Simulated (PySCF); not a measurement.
In(H)3(OMe2) (C2H9InO), SMILES COC.[InH3] (of its parts, which are bonded in the computed structure), neutral, multiplicity 1.

The structure is a stationary point at B3LYP-D3(BJ)/def2-SVP. The structure was generated by enumeration; whether it is a known compound was not checked. The def2 effective core potentials stand for the cores of In; spin–orbit coupling is left out.

The numbers are results of TDDFT-PBE/def2-SVPD (PySCF), not measurements.

Vertical excitations. The molecule is in vacuum. State labels are in the subgroup Cs.

```csv
state,symmetry,energy (eV),λ (nm),f,main pairs
S1,A',5.18,239,0.003,HOMO→LUMO 100 %
S2,A",5.30,234,0.003,HOMO−1→LUMO 99 %
S3,A',5.92,209,0.067,HOMO→LUMO+1 95 %
S4,A",6.05,205,0.070,HOMO−1→LUMO+1 93 %
S5,A',6.13,202,0.012,HOMO−2→LUMO 98 %
S6,A',6.67,186,0.018,HOMO→LUMO+2 78 %
S7,A",6.73,184,0.008,"HOMO→LUMO+3 65 %, HOMO−1→LUMO+2 32 %"
S8,A",6.84,181,0.070,"HOMO−1→LUMO+2 43 %, HOMO→LUMO+3 27 %, HOMO−1→LUMO+4 18 %"
S9,A',6.84,181,0.065,HOMO→LUMO+4 90 %
S10,A',6.88,180,0.017,HOMO−2→LUMO+1 87 %
T1,A',4.85,256,0,HOMO→LUMO 99 %
T2,A",4.95,250,0,HOMO−1→LUMO 99 %
T3,A',5.61,221,0,HOMO→LUMO+1 86 %
T4,A",5.69,218,0,HOMO−1→LUMO+1 86 %
```
Triplets are in the Tamm–Dancoff approximation, which puts them higher than full response would, so one can lie above its singlet here.
